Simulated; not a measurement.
Computed with an electronic-structure code on PBE0-D4/def2-TZVP structures; ΔE is electronic, products minus reactants. CBS: MP2 limit from def2 TZ/QZ plus the TZ coupled-cluster correction, frozen cores. DFT in def2-TZVPP. For Ge outer-core shells are correlated without core-valence functions, which leaves a few kJ/mol of doubt a bond. Scalar relativity is left out up to krypton. Each species was taken in one conformer, which may not be the lowest.

Reaction (ligand exchange at the Si–C bond): `N=C([SiH3])CCl` + `N=[C]1[CH2][GeH2]1` → `[SiH3]/N=[C]1/[CH2][GeH2]1` + `N=CCCl`

```json
{"level": "ωB97M-V", "ΔE (kJ/mol)": "-62.6"}
{"level": "MP2/def2-TZVPP", "ΔE (kJ/mol)": "-68.7"}
```

(1) What does CCSD(T)/CBS give? (An estimate is asked.)

Largest T1 diagnostic among the species: 0.014.

## Answers

(1) Computed: -64.0 kJ/mol. The listed levels differ from it by 1.4, -4.7 kJ/mol.

In def2-TZVPP, CCSD(T) changes the Hartree–Fock value by +9.7 kJ/mol (the triples alone add −0.1 kJ/mol) and MP2 changes it by +3.9 kJ/mol.

CCSD(T)/CBS has its own doubt, a few kJ/mol and more with outer-core shells, so smaller differences from it don't rank the levels.

Wall times of runs on species here (8 to 12 atoms): PBE0-D4/def2-TZVPP single point (4 runs), 2.6 to 3.2 s each on 2 to 4 threads; PBE0-D4/def2-TZVP vibrational analysis (2 runs), 96 s to 2.4 min each on 2 threads. They ran on various AMD EPYC, Arm Neoverse and Intel Xeon processors. The hosts were shared, and the program was a development build.
